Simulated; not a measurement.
Program: an electronic-structure code. Geometries: PBE0-D4/def2-TZVP. ΔE: electronic, gas phase. CCSD(T)/CBS is the MP2 limit (def2-TZVPP, def2-QZVPP) plus CCSD(T) − MP2 in def2-TZVPP, frozen cores. DFT in def2-TZVPP. B3LYP here is the variant with VWN-RPA as its local correlation; programs differ in this. def2 core potentials past Kr. For In, Se outer-core shells are correlated without core-valence functions, which leaves a few kJ/mol of doubt a bond. Scalar relativity is left out up to krypton. One conformer a species, not always the lowest.

`CCBNC` + `[CH3][In]([Cl])[SeH]` → `CCB[SeH]` + `C[NH][In]([CH3])[Cl]`  (redistribution)

```tsv
level	ΔE (eV)
B3LYP-D4	1.78
ωB97M-V	1.78
```

(1) What does CCSD(T)/CBS give? (An estimate is asked.)

Largest T1 diagnostic among the species: 0.013.

Results:

(1) Computed: +1.67 eV. The listed levels differ from it by 0.11, 0.11 eV.

In def2-TZVPP, CCSD(T) changes the Hartree–Fock value by −0.20 eV (the triples alone add −0.03 eV) and MP2 changes it by −0.20 eV. From PBE to PBE0 (25 % exact exchange), in def2-TZVPP and without D4, ΔE moves by +0.06 eV.

CCSD(T)/CBS has its own doubt, a few kJ/mol and more with outer-core shells, so smaller differences from it don't rank the levels.

Wall-clock times of runs on species here: CCSD(T)/def2-TZVPP single point (4 runs), 16 s to 14 min each. They ran on 2 to 4 threads of AMD EPYC 7R13 or Arm Neoverse V1, plus one NVIDIA H100 GPU for one of the runs. Shared hosts and GPUs; development build.
